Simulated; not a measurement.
**Nudged elastic band run: F5HW**

Input:

```yaml
crystal:
  periodic: [false, false, false]
  atoms:
    - { symbol: W, position_ang: [0.047148, 0.024143, 0.085022] }
    - { symbol: F, position_ang: [0.482149, 0.634133, 1.772348] }
    - { symbol: H, position_ang: [1.569623, -0.645765, 0.454255] }
    - { symbol: F, position_ang: [-0.357974, 1.797368, -0.252595] }
    - { symbol: F, position_ang: [-1.597821, -0.346415, 0.847644] }
    - { symbol: F, position_ang: [-0.209565, -1.691559, -0.545748] }
    - { symbol: F, position_ang: [0.876039, 0.228095, -1.551425] }
basis:
  gaussian: { orbitals: def2-SVP }
hamiltonian:
  xc: lda
neb:
  order_check: false
  images: 7
  f_tol: 0.03
  max_iterations: 60
  final_atoms:
    - { symbol: W, position_ang: [0.04780785, -0.02494553, 0.08393566] }
    - { symbol: F, position_ang: [0.51843897, -0.72217751, 1.72708697] }
    - { symbol: H, position_ang: [1.53498828, 0.69586141, 0.49861333] }
    - { symbol: F, position_ang: [-0.2913407, 1.70821386, -0.45247457] }
    - { symbol: F, position_ang: [-1.60736659, 0.2277636, 0.87151063] }
    - { symbol: F, position_ang: [-0.28562506, -1.7890979, -0.36361932] }
    - { symbol: F, position_ang: [0.89269625, -0.09561793, -1.55555171] }
  initial_path:
    images:
      - { positions_ang: [[0.047148, 0.024143, 0.085022], [0.482149, 0.634133, 1.772348], [1.569623, -0.645765, 0.454255], [-0.357974, 1.797368, -0.252595], [-1.597821, -0.346415, 0.847644], [-0.209565, -1.691559, -0.545748], [0.876039, 0.228095, -1.551425]] }
      - { positions_ang: [[0.03604187, 0.01802969, 0.06310132], [0.58403213, 0.46969832, 1.79061493], [1.6053995, -0.47679548, 0.5581789], [-0.28262351, 1.81002969, -0.17717226], [-1.65982719, -0.274408, 0.62411663], [-0.141669, -1.73082806, -0.42291534], [0.6682452, 0.18427385, -1.62642318]] }
      - { positions_ang: [[0.02493574, 0.01191637, 0.04118064], [0.68591526, 0.30526363, 1.80888186], [1.64117599, -0.30782596, 0.66210281], [-0.20727302, 1.82269137, -0.10174953], [-1.72183338, -0.202401, 0.40058926], [-0.073773, -1.77009712, -0.30008269], [0.4604514, 0.1404527, -1.70142135]] }
      - { positions_ang: [[0.01382961, 0.00580306, 0.01925996], [0.7877984, 0.14082895, 1.82714879], [1.67695249, -0.13885643, 0.76602671], [-0.13192253, 1.83535306, -0.02632679], [-1.78383957, -0.13039399, 0.17706189], [-0.005877, -1.80936619, -0.17725003], [0.2526576, 0.09663155, -1.77641953]] }
      - { positions_ang: [[0.00272348, -0.00031025, -0.00266072], [0.88968153, -0.02360574, 1.84541572], [1.71272899, 0.03011309, 0.86995061], [-0.05657204, 1.84801474, 0.04909594], [-1.84584576, -0.05838699, -0.04646548], [0.062019, -1.84863525, -0.05441738], [0.0448638, 0.0528104, -1.8514177]] }
      - { positions_ang: [[0.01399457, -0.00646907, 0.01898838], [0.79687089, -0.19824868, 1.81583353], [1.66829381, 0.19655017, 0.77711629], [-0.1152642, 1.81306452, -0.07629668], [-1.78622597, 0.01315066, 0.18302855], [-0.02489201, -1.83375091, -0.13171786], [0.25682191, 0.01570332, -1.7774512]] }
      - { positions_ang: [[0.02526566, -0.01262789, 0.04063747], [0.70406025, -0.37289162, 1.78625135], [1.62385863, 0.36298725, 0.68428197], [-0.17395637, 1.7781143, -0.20168931], [-1.72660618, 0.08468831, 0.41252258], [-0.11180303, -1.81886657, -0.20901835], [0.46878003, -0.02140377, -1.7034847]] }
      - { positions_ang: [[0.03653675, -0.01878671, 0.06228657], [0.61124961, -0.54753457, 1.75666916], [1.57942346, 0.52942433, 0.59144765], [-0.23264853, 1.74316408, -0.32708194], [-1.66698638, 0.15622595, 0.6420166], [-0.19871405, -1.80398224, -0.28631883], [0.68073814, -0.05851085, -1.62951821]] }
      - { positions_ang: [[0.04780785, -0.02494553, 0.08393566], [0.51843897, -0.72217751, 1.72708697], [1.53498828, 0.69586141, 0.49861333], [-0.2913407, 1.70821386, -0.45247457], [-1.60736659, 0.2277636, 0.87151063], [-0.28562506, -1.7890979, -0.36361932], [0.89269625, -0.09561793, -1.55555171]] }
```

Command:

```bash
$ dft run input.yaml --threads 2 --pin off --max-ram 3072MiB --backend cpu --events-out ev --progress --plain --runs-dir out
```

Output, in part (warnings, iteration lines):

```
NEB end point (image 0): max|allowed force component| = 1.205e-2 eV/Å (the criterion of neb.relax_end_points is 1.000e-2)
NEB end point (image 8): max|allowed force component| = 8.128e-3 eV/Å (the criterion of neb.relax_end_points is 1.000e-2)
NEB iter   1: max|band force component| = 5.022e0 eV/Å  barrier→ = 3.7567 eV  barrier← = 3.7568 eV  Δτ_max = 0.2000 Å  (771 SCF iters)
NEB iter   2: max|band force component| = 3.469e0 eV/Å  barrier→ = 2.4009 eV  barrier← = 2.4011 eV  Δτ_max = 0.2000 Å  (290 SCF iters)
NEB iter   3: max|band force component| = 5.260e0 eV/Å  barrier→ = 1.6680 eV  barrier← = 1.6681 eV  Δτ_max = 0.0999 Å  (271 SCF iters)
NEB iter   4: max|band force component| = 2.774e0 eV/Å  barrier→ = 1.0824 eV  barrier← = 1.0826 eV  Δτ_max = 0.2000 Å  (250 SCF iters)
NEB iter   5: max|band force component| = 1.384e0 eV/Å  barrier→ = 0.4711 eV  barrier← = 0.4712 eV  Δτ_max = 0.1814 Å  (239 SCF iters)
NEB iter   6: max|band force component| = 6.255e-1 eV/Å  barrier→ = 0.2587 eV  barrier← = 0.2589 eV  Δτ_max = 0.2000 Å  (236 SCF iters)
NEB iter   7: max|band force component| = 1.056e0 eV/Å  barrier→ = 0.2195 eV  barrier← = 0.2196 eV  Δτ_max = 0.1028 Å  (256 SCF iters)
NEB iter   8: max|band force component| = 4.461e-1 eV/Å  barrier→ = 0.2006 eV  barrier← = 0.2008 eV  CI = image 4  Δτ_max = 0.1803 Å  (246 SCF iters)
NEB iter   9: max|band force component| = 3.857e-1 eV/Å  barrier→ = 0.2039 eV  barrier← = 0.2040 eV  CI = image 4  Δτ_max = 0.1743 Å  (247 SCF iters)
NEB iter  10: max|band force component| = 2.051e-1 eV/Å  barrier→ = 0.2030 eV  barrier← = 0.2031 eV  CI = image 4  Δτ_max = 0.0622 Å  (234 SCF iters)
NEB iter  11: max|band force component| = 9.289e-2 eV/Å  barrier→ = 0.2029 eV  barrier← = 0.2030 eV  CI = image 4  Δτ_max = 0.0970 Å  (222 SCF iters)
NEB iter  12: max|band force component| = 2.330e-1 eV/Å  barrier→ = 0.2089 eV  barrier← = 0.2091 eV  CI = image 6  Δτ_max = 0.0479 Å  (223 SCF iters)
NEB iter  13: max|band force component| = 1.950e-1 eV/Å  barrier→ = 0.2244 eV  barrier← = 0.2245 eV  CI = image 6  Δτ_max = 0.0967 Å  (225 SCF iters)
NEB iter  14: max|band force component| = 2.196e-1 eV/Å  barrier→ = 0.2207 eV  barrier← = 0.2208 eV  CI = image 6  Δτ_max = 0.0991 Å  (246 SCF iters)
NEB iter  15: max|band force component| = 4.743e-1 eV/Å  barrier→ = 0.2106 eV  barrier← = 0.2107 eV  CI = image 6  Δτ_max = 0.0479 Å  (246 SCF iters)
NEB iter  16: max|band force component| = 5.143e-1 eV/Å  barrier→ = 0.2062 eV  barrier← = 0.2063 eV  CI = image 6  Δτ_max = 0.0477 Å  (215 SCF iters)
NEB iter  17: max|band force component| = 4.202e-1 eV/Å  barrier→ = 0.2042 eV  barrier← = 0.2044 eV  CI = image 6  Δτ_max = 0.0971 Å  (219 SCF iters)
NEB iter  18: max|band force component| = 3.236e-1 eV/Å  barrier→ = 0.2034 eV  barrier← = 0.2035 eV  CI = image 6  Δτ_max = 0.1881 Å  (240 SCF iters)
NEB iter  19: max|band force component| = 3.308e-1 eV/Å  barrier→ = 0.2030 eV  barrier← = 0.2031 eV  CI = image 6  Δτ_max = 0.0984 Å  (233 SCF iters)
NEB iter  20: max|band force component| = 3.809e-1 eV/Å  barrier→ = 0.2029 eV  barrier← = 0.2030 eV  CI = image 6  Δτ_max = 0.0971 Å  (242 SCF iters)
NEB iter  21: max|band force component| = 2.785e-1 eV/Å  barrier→ = 0.2028 eV  barrier← = 0.2030 eV  CI = image 6  Δτ_max = 0.0979 Å  (243 SCF iters)
NEB iter  22: max|band force component| = 1.221e0 eV/Å  barrier→ = 0.3098 eV  barrier← = 0.3099 eV  CI = image 2  Δτ_max = 0.0971 Å  (229 SCF iters)
NEB iter  23: max|band force component| = 1.258e0 eV/Å  barrier→ = 0.3764 eV  barrier← = 0.3765 eV  CI = image 2  Δτ_max = 0.1891 Å  (249 SCF iters)
NEB iter  24: max|band force component| = 1.386e0 eV/Å  barrier→ = 0.4057 eV  barrier← = 0.4058 eV  CI = image 2  Δτ_max = 0.2000 Å  (237 SCF iters)
NEB iter  25: max|band force component| = 9.316e-1 eV/Å  barrier→ = 0.2981 eV  barrier← = 0.2982 eV  CI = image 2  Δτ_max = 0.2000 Å  (253 SCF iters)
NEB iter  26: max|band force component| = 6.134e-1 eV/Å  barrier→ = 0.3911 eV  barrier← = 0.3912 eV  CI = image 4  Δτ_max = 0.2000 Å  (244 SCF iters)
NEB iter  27: max|band force component| = 6.829e-1 eV/Å  barrier→ = 0.4117 eV  barrier← = 0.4118 eV  CI = image 4  Δτ_max = 0.1034 Å  (248 SCF iters)
NEB iter  28: max|band force component| = 4.644e-1 eV/Å  barrier→ = 0.3201 eV  barrier← = 0.3202 eV  CI = image 4  Δτ_max = 0.1970 Å  (244 SCF iters)
NEB iter  29: max|band force component| = 5.044e-1 eV/Å  barrier→ = 0.2388 eV  barrier← = 0.2390 eV  CI = image 4  Δτ_max = 0.2000 Å  (247 SCF iters)
NEB iter  30: max|band force component| = 4.830e-1 eV/Å  barrier→ = 0.2161 eV  barrier← = 0.2162 eV  CI = image 4  Δτ_max = 0.1929 Å  (253 SCF iters)
NEB iter  31: max|band force component| = 3.620e-1 eV/Å  barrier→ = 0.2099 eV  barrier← = 0.2100 eV  CI = image 4  Δτ_max = 0.1882 Å  (237 SCF iters)
NEB iter  32: max|band force component| = 3.107e-1 eV/Å  barrier→ = 0.2067 eV  barrier← = 0.2068 eV  CI = image 4  Δτ_max = 0.0529 Å  (237 SCF iters)
NEB iter  33: max|band force component| = 1.801e-1 eV/Å  barrier→ = 0.2040 eV  barrier← = 0.2041 eV  CI = image 4  Δτ_max = 0.2000 Å  (223 SCF iters)
NEB iter  34: max|band force component| = 3.260e0 eV/Å  barrier→ = 0.2318 eV  barrier← = 0.2319 eV  CI = image 2  Δτ_max = 0.1010 Å  (250 SCF iters)
NEB iter  35: max|band force component| = 3.425e0 eV/Å  barrier→ = 0.2368 eV  barrier← = 0.2369 eV  CI = image 2  Δτ_max = 0.2000 Å  (247 SCF iters)
NEB iter  36: max|band force component| = 2.819e0 eV/Å  barrier→ = 0.2364 eV  barrier← = 0.2365 eV  CI = image 5  Δτ_max = 0.2000 Å  (243 SCF iters)
NEB iter  37: max|band force component| = 1.517e0 eV/Å  barrier→ = 0.2098 eV  barrier← = 0.2099 eV  CI = image 3  Δτ_max = 0.1993 Å  (255 SCF iters)
NEB iter  38: max|band force component| = 1.182e0 eV/Å  barrier→ = 0.2994 eV  barrier← = 0.2995 eV  CI = image 5  Δτ_max = 0.1983 Å  (251 SCF iters)
NEB iter  39: max|band force component| = 3.940e0 eV/Å  barrier→ = 0.2300 eV  barrier← = 0.2301 eV  CI = image 7  Δτ_max = 0.2000 Å  (254 SCF iters)
NEB iter  40: max|band force component| = 8.536e-1 eV/Å  barrier→ = 0.1911 eV  barrier← = 0.1912 eV  CI = image 5  Δτ_max = 0.2000 Å  (254 SCF iters)
NEB iter  41: max|band force component| = 5.449e-1 eV/Å  barrier→ = 0.1288 eV  barrier← = 0.1289 eV  CI = image 5  Δτ_max = 0.2000 Å  (252 SCF iters)
NEB iter  42: max|band force component| = 1.842e0 eV/Å  barrier→ = 0.2868 eV  barrier← = 0.2869 eV  CI = image 3  Δτ_max = 0.2000 Å  (255 SCF iters)
NEB iter  43: max|band force component| = 2.670e0 eV/Å  barrier→ = 0.4490 eV  barrier← = 0.4492 eV  CI = image 3  Δτ_max = 0.2000 Å  (251 SCF iters)
NEB iter  44: max|band force component| = 3.028e0 eV/Å  barrier→ = 0.7270 eV  barrier← = 0.7271 eV  CI = image 3  Δτ_max = 0.2000 Å  (254 SCF iters)
NEB iter  45: max|band force component| = 2.776e0 eV/Å  barrier→ = 0.8736 eV  barrier← = 0.8737 eV  CI = image 3  Δτ_max = 0.1951 Å  (232 SCF iters)
NEB iter  46: max|band force component| = 4.053e0 eV/Å  barrier→ = 0.9240 eV  barrier← = 0.9241 eV  CI = image 5  Δτ_max = 0.1885 Å  (249 SCF iters)
NEB iter  47: max|band force component| = 3.796e0 eV/Å  barrier→ = 0.7624 eV  barrier← = 0.7625 eV  CI = image 3  Δτ_max = 0.1892 Å  (230 SCF iters)
NEB iter  48: max|band force component| = 3.319e0 eV/Å  barrier→ = 0.8388 eV  barrier← = 0.8389 eV  CI = image 5  Δτ_max = 0.1862 Å  (250 SCF iters)
NEB iter  49: max|band force component| = 2.625e0 eV/Å  barrier→ = 0.4342 eV  barrier← = 0.4344 eV  CI = image 5  Δτ_max = 0.1929 Å  (255 SCF iters)
NEB iter  50: max|band force component| = 4.222e0 eV/Å  barrier→ = 0.3534 eV  barrier← = 0.3535 eV  CI = image 3  Δτ_max = 0.1970 Å  (245 SCF iters)
NEB iter  51: max|band force component| = 2.359e0 eV/Å  barrier→ = 0.4880 eV  barrier← = 0.4881 eV  CI = image 5  Δτ_max = 0.1975 Å  (236 SCF iters)
NEB iter  52: max|band force component| = 2.554e0 eV/Å  barrier→ = 0.3083 eV  barrier← = 0.3084 eV  CI = image 5  Δτ_max = 0.1962 Å  (248 SCF iters)
NEB iter  53: max|band force component| = 3.498e0 eV/Å  barrier→ = 0.4168 eV  barrier← = 0.4170 eV  CI = image 2  Δτ_max = 0.2000 Å  (248 SCF iters)
NEB iter  54: max|band force component| = 2.723e0 eV/Å  barrier→ = 0.2585 eV  barrier← = 0.2586 eV  CI = image 5  Δτ_max = 0.1994 Å  (251 SCF iters)
NEB iter  55: max|band force component| = 1.621e0 eV/Å  barrier→ = 0.5889 eV  barrier← = 0.5890 eV  CI = image 2  Δτ_max = 0.2000 Å  (246 SCF iters)
NEB iter  56: max|band force component| = 2.435e0 eV/Å  barrier→ = 0.8913 eV  barrier← = 0.8914 eV  CI = image 1  Δτ_max = 0.1987 Å  (242 SCF iters)
NEB iter  57: max|band force component| = 2.622e0 eV/Å  barrier→ = 1.0728 eV  barrier← = 1.0729 eV  CI = image 1  Δτ_max = 0.2000 Å  (234 SCF iters)
NEB iter  58: max|band force component| = 2.459e0 eV/Å  barrier→ = 1.3394 eV  barrier← = 1.3395 eV  CI = image 1  Δτ_max = 0.1973 Å  (240 SCF iters)
NEB iter  59: max|band force component| = 2.724e0 eV/Å  barrier→ = 1.0829 eV  barrier← = 1.0830 eV  CI = image 1  Δτ_max = 0.2000 Å  (243 SCF iters)
NEB iter  60: max|band force component| = 2.256e0 eV/Å  barrier→ = 1.0632 eV  barrier← = 1.0633 eV  CI = image 5  Δτ_max = 0.2000 Å  (257 SCF iters)
Error: NEB band did not converge after 60 iterations: max|band force component| = 2.26e0 eV/Å (threshold 3.0e-2); raise `neb.max_iterations` in a new run, which can start from the last band evaluated (`neb.initial_path`, with `crystal.atoms` and `neb.final_atoms` set to its first and last images), …
```

It did not converge within its limit. The band didn't meet its force threshold, so its energies are provisional: the largest band force was still 2.26 eV/Å, and over the last iterations the top moved between 1.06 and 1.34 eV. Neighbouring images lie up to 2.3 Å apart, so the band is torn or far too coarse.

Final band:

| image | path coordinate (Å) | energy (eV) |
| --- | --- | --- |
| 0 | 0.00 | 0.00 |
| 1 | 1.39 | 0.66 |
| 2 | 2.81 | 0.24 |
| 3 | 4.23 | 0.09 |
| 4 | 5.64 | 0.06 |
| 5 | 7.06 | 1.06 |
| 6 | 9.31 | 0.09 |
| 7 | 11.59 | 0.09 |
| 8 | 13.92 | 0.00 |

Time of the run: 4.1 min on 2 threads of AMD EPYC 9R45 96-Core Processor (Zen 5), on a shared host, peak memory 0.23 GiB.
